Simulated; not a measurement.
Reaction (redistribution): `F[SiH]1CS1` + `C[SiH](F)[SiH2]O` → `O[SiH]1CS1` + `C[SiH](F)[SiH2]F`

Gas-phase electronic energies from the program, PBE0-D4/def2-TZVP geometries. CBS: MP2 limit from def2 TZ/QZ plus the TZ coupled-cluster correction, frozen cores. DFT in def2-TZVPP. HSE06 is defined as in plane-wave codes. One conformer a species, not always the lowest.

(1) Is it downhill or uphill in electronic energy at CCSD(T)/CBS, and by how much? (Best estimate.)

(2) What do these levels give: PBE-D4, BLYP-D4, r2SCANh-D4, HSE06-D4, BHLYP, CCSD(T)/def2-TZVPP? (Best estimate.)

(3) What do rigid-rotor, harmonic-oscillator terms from PBE0-D4/def2-TZVP frequencies (298.15 K, 1 bar) make of the CCSD(T)/CBS value? (Best estimate.)

Largest T1 diagnostic among the species: 0.012.

Results:

(1) The program gave: Downhill: ΔE = -10.5 kJ/mol.

(2) Computed: PBE-D4 -8.2, BLYP-D4 -8.9, r2SCANh-D4 -9.2, HSE06-D4 -9.4, BHLYP -11.3, CCSD(T)/def2-TZVPP -10.0 kJ/mol.

(3) The program gave: ΔZPE = +0.5 kJ/mol, ΔH = -10.2 kJ/mol, ΔS = -2 J/(mol·K), ΔG = -9.6 kJ/mol. Modes under 50 cm⁻¹ make the entropy rough.

Leaving LDA and LC-ωPBE aside and taking each functional with its dispersion term where it has one, the values, not all of them listed here, spread over 2.9 kJ/mol, from BHLYP-D4 to revPBE-D4.

Wall times of runs on species here (7 to 12 atoms): BLYP-D4/def2-TZVPP single point (4 runs), 1.9 to 6 s each; PBE0-D4/def2-TZVP vibrational analysis (4 runs), 98 s to 11 min each. They ran on 2 to 4 threads of various Arm Neoverse and Intel Xeon processors (where recorded). Some hosts were shared with other jobs. The program was a development build.
